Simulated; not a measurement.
Values are calculated unless marked as measured or tabulated.
Species: U+. Configuration: [Rn] 5f3 7s2. Code: a radial shooting solver on a logarithmic mesh with Libxc functionals. Model: scalar-relativistic Kohn-Sham, Wu-Cohen GGA, spin-polarised, spherical densities, finite nucleus; open shells are filled with parallel spins first (spin-orbit coupling, left out, can overturn this in heavy ions); Fermi nuclear charge, rms radius 5.8571 fm.

X-ray form factor f0, the Fourier transform of the density (f0(0) = 91):

sin(theta)/lambda (1/angstrom),f0 (electrons)
0.05,89.544
0.1,85.951
0.15,81.546
0.2,77.063
0.25,72.731
0.3,68.642
0.4,61.407
0.5,55.372
0.6,50.221
0.8,41.814
1,35.387
1.25,29.192
1.5,24.277
2,17.607

Time and hardware: the run behind this needed 0.45 s on one thread (processor not recorded).
